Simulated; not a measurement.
Reactions of `[OH][AlH][CH]=S`.

Isolated molecules relaxed with PBE0-D4/def2-TZVP; ΔE leaves out vibrations. CCSD(T)/CBS is the MP2 limit (def2-TZVPP, def2-QZVPP) plus CCSD(T) − MP2 in def2-TZVPP, frozen cores. This one scheme is used for every species. Functionals use def2-TZVPP. Elements past krypton have def2 core potentials. For Sb outer-core shells are correlated without core-valence functions, which leaves a few kJ/mol of doubt a bond. One conformer a species, not always the lowest.

```json
{"reaction": "`[OH][AlH][CH]=S` + H₂O → `[OH][AlH][OH]` + `C=S`", "MP2/CBS(def2) (kJ/mol)": "-129", "B2PLYP (kJ/mol)": "-136", "CCSD(T)/CBS(def2) (kJ/mol)": "-127"}
{"reaction": "`[OH][AlH][CH]=S` → `C1[O][AlH][S]1`", "MP2/CBS(def2) (kJ/mol)": "-93", "B2PLYP (kJ/mol)": "-85", "CCSD(T)/CBS(def2) (kJ/mol)": "-85"}
{"reaction": "`[OH][AlH][CH]=S` + `C=C(O)O` → `C=C(O)OC=S` + `[OH][AlH2]`", "MP2/CBS(def2) (kJ/mol)": "49", "B2PLYP (kJ/mol)": "38", "CCSD(T)/CBS(def2) (kJ/mol)": "51"}
{"reaction": "`[OH][AlH][CH]=S` + `[Cl][SbH2]` → `[OH][AlH][Cl]` + `S=[CH][SbH2]`", "MP2/CBS(def2) (kJ/mol)": "-92", "B2PLYP (kJ/mol)": "-85", "CCSD(T)/CBS(def2) (kJ/mol)": "-84"}
{"reaction": "`[OH][AlH][CH]=S` + `[OH][SbH2]` → `[OH][AlH][OH]` + `S=[CH][SbH2]`", "MP2/CBS(def2) (kJ/mol)": "-131", "B2PLYP (kJ/mol)": "-123", "CCSD(T)/CBS(def2) (kJ/mol)": "-121"}
{"reaction": "`[OH][AlH][CH]=S` + `CC[SiH2]C` → `[CH3][AlH][OH]` + `C[SiH2]CC=S`", "MP2/CBS(def2) (kJ/mol)": "-39", "B2PLYP (kJ/mol)": "-36", "CCSD(T)/CBS(def2) (kJ/mol)": "-32"}
{"reaction": "`[OH][AlH][CH]=S` + HCl → `[OH][AlH][Cl]` + `C=S`", "MP2/CBS(def2) (kJ/mol)": "-163", "B2PLYP (kJ/mol)": "-163", "CCSD(T)/CBS(def2) (kJ/mol)": "-159"}
```

Largest T1 diagnostic: 0.017, for `S=[CH][SbH2]`.

Wall times of runs on species here (2 to 14 atoms): PBE0-D4/def2-TZVPP single point (16 runs), 0.2 to 3.7 s each; MP2/def2-QZVPP single point (9 runs), 4.6 to 31 s each; CCSD(T)/def2-TZVPP single point (16 runs), 0.25 s to 3.7 min each; PBE0-D4/def2-TZVP vibrational analysis (15 runs), 0.8 s to 3.1 min each. They ran on 2 to 4 threads of various AMD EPYC, Arm Neoverse and Intel Xeon processors (where recorded). Some hosts were shared, and the program was a development build.
